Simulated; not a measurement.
Reactions of C$_{2}$H$_{8}$GeSe, SMILES `[CH3][GeH2][Se]C`.

Program: an electronic-structure code. Geometries: PBE0-D4/def2-TZVP. ΔE: electronic, gas phase. CBS: MP2 limit from def2 TZ/QZ plus the TZ coupled-cluster correction, frozen cores. This one scheme is used for every species. Functionals use def2-TZVPP. B3LYP here is the variant with VWN-RPA as its local correlation; programs differ in this. Elements past krypton have def2 core potentials. For Cd, Ga, Ge, Se, Sn outer-core shells are correlated without core-valence functions, which leaves a few kJ/mol of doubt a bond. Scalar relativity is left out up to krypton. One conformer a species, not always the lowest.

```tsv
reaction	r2SCAN-D4 (eV)	MP2/CBS(def2) (eV)	PBE0-D4 (eV)	B3LYP-D4 (eV)
`[CH3][GeH2][Se]C` + `[F][Cd][SH]` → `C[S][Cd][F]` + `[CH3][GeH2][SeH]`	0.15	0.20	0.16	0.16
`[CH3][GeH2][Se]C` + `[OH][Sn][Cl]` → `C[Se][GeH3]` + `C[O][Sn][Cl]`	0.79	0.93	0.79	0.72
`[CH3][GeH2][Se]C` + `[SiH3][GeH2][SH]` → `C[S][GeH2][SiH3]` + `[CH3][GeH2][SeH]`	0.02	0.05	0.02	0.04
`[CH3][GeH2][Se]C` + `OBO` → `C[Se]B(O)O` + `[CH3][GeH3]`	0.05	0.12	0.09	0.13
`[CH3][GeH2][Se]C` + `[CH3][GaH][F]` → `C[Se][GaH][F]` + `[CH3][GeH2][CH3]`	-0.41	-0.35	-0.38	-0.38
`[CH3][GeH2][Se]C` + `O=CO` → `[CH3][GeH2][O]C=O` + `C[SeH]`	0.18	0.23	0.26	0.18
`[CH3][GeH2][Se]C` + `N=CO` → `[CH3][GeH2]/[N]=C\O` + `C[SeH]`	0.65	0.68	0.70	0.66
`[CH3][GeH2][Se]C` + `C#CCC` → `C[CH2][GeH2][CH3]` + `C#C[Se]C`	0.95	0.92	0.98	0.97
`[CH3][GeH2][Se]C` + `CCOCC` → `[CH3][GeH2][SeH]` + `CCCOCC`	-0.07	-0.03	-0.07	-0.04
`[CH3][GeH2][Se]C` + `ClB(Cl)[SeH]` → `C[Se]B(Cl)Cl` + `C[Se][GeH3]`	0.31	0.33	0.31	0.29
```

Q: Give the CCSD(T)/CBS values in the same order. (Best estimate.)

A: the program gave: 0.19, 0.85, 0.04, 0.10, -0.37, 0.18, 0.65, 0.93, -0.07, 0.33 eV.

Largest T1 diagnostic: 0.017, for `C[O][Sn][Cl]`.

Wall times of runs on species here (4 to 18 atoms): PBE0-D4/def2-TZVPP single point (27 runs), 0.75 to 8.5 s each on 2 to 4 threads, plus one NVIDIA H100 GPU for one of the runs; PBE0-D4/def2-TZVP vibrational analysis (22 runs), 13 s to 7.1 min each on 2 to 4 threads. They ran on various AMD EPYC, Arm Neoverse and Intel Xeon processors (where recorded). Some hosts and some GPUs were shared, and the program was a development build.
